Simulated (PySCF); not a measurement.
PySCF was given this input:
```python
from pyscf import gto, scf, dft, solvent

mol = gto.Mole()
mol.atom = '''
    O     0.00956971    0.00206403    0.11338892
    H    -0.05579359    0.76362201   -0.46612807
    H    -0.02076411   -0.78013425   -0.44098332
'''
mol.basis = '6-31+g*'
mol.verbose = 4
mol.build()

mf = dft.RKS(mol)
mf.xc = 'pbe'
mf = mf.PCM()
mf.with_solvent.method = 'SS(V)PE'
mf.with_solvent.eps = 8.93
mf.kernel()
```

**Question.** Give the HOMO energy at the level PBE/6-31+G*, SS(V)PE(dichloromethane) (PySCF).

**Answer.** -7.17 eV

**Question.** Give the number of basis functions at the level PBE/6-31+G*, SS(V)PE(dichloromethane).

**Answer.** 22

**Question.** Give the total energy at the level PBE/6-31+G*, SS(V)PE(dichloromethane).

**Answer.** -76.345089 Ha

**Question.** Give the nuclear repulsion energy at the level PBE/6-31+G*, SS(V)PE(dichloromethane).

**Answer.** 9.1695 Eh
